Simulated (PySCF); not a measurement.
Molecule: SMILES C(F)(Cl)(Br)Br, CBr2ClF.

Geometry:
```json
{"atom": "F1", "x (Å)": "0.157", "y (Å)": "1.339", "z (Å)": "0.444"}
{"atom": "C2", "x (Å)": "0.046", "y (Å)": "0.086", "z (Å)": "0.027"}
{"atom": "Cl3", "x (Å)": "1.653", "y (Å)": "-0.573", "z (Å)": "-0.252"}
{"atom": "Br4", "x (Å)": "-0.873", "y (Å)": "-0.933", "z (Å)": "1.398"}
{"atom": "Br5", "x (Å)": "-0.983", "y (Å)": "0.080", "z (Å)": "-1.617"}
```

Geometry PBE0-D3(BJ)/def2-SVP throughout; GIAO in PySCF, gas phase, one conformer, non-relativistic; equivalent atoms averaged; basis pcSseg-2.

(1) How do the absolute shieldings σ depend on the functional? (ppm; last column core-seconds on shared hosts with different chips, so compare them loosely)

(2) Which nucleus moves most, in ppm?

## Answers

(1) 
```tsv
functional	kind	F1	C2	Cl3	Br4/Br5	core-s
HF	Hartree–Fock	242.8	62.7	474.4	1489.7	21
LDA	LDA	122.9	13.9	267.1	962.5	32
PBE	GGA	128.4	18.0	304.3	1044.0	36
BLYP	GGA	127.9	9.4	277.1	962.6	36
BP86	GGA	128.9	17.2	295.7	1018.2	36
OPBE	GGA	142.8	31.2	365.5	1176.4	36
KT2	GGA	119.9	27.3	312.7	1058.4	38
KT3	GGA	132.7	27.7	340.2	1102.3	37
B97-D	GGA	139.2	18.9	312.3	1013.8	36
B3LYP	global hybrid	157.9	19.8	324.3	1080.5	30
PBE0	global hybrid	165.1	30.3	362.4	1188.3	31
mPW1PW91	global hybrid	166.7	29.0	358.2	1173.9	30
WP04	global hybrid	168.1	4.6	311.0	969.0	41
B97-2	global hybrid	166.4	30.0	366.2	1165.7	42
BHandHLYP	global hybrid	194.1	35.6	384.4	1238.0	40
CAM-B3LYP	range-separated hybrid	177.9	28.4	352.7	1129.6	63
wB97X-D	range-separated hybrid	180.1	33.6	370.9	1181.7	56
LC-wPBE	range-separated hybrid	200.1	41.6	406.5	1238.4	73
```

(2) Br4/Br5 (bromine bonded to C): from 962.5 ppm with LDA to 1489.7 ppm with HF. The smallest spread is 58.2 ppm, at C2.

Relativistic effects, spin–orbit coupling among them, are left out; they matter for Br and for the light atoms bonded to it.

Hardware used for the timed runs behind this: one thread of various Arm Neoverse and Intel Xeon processors. The machines were shared with other jobs.
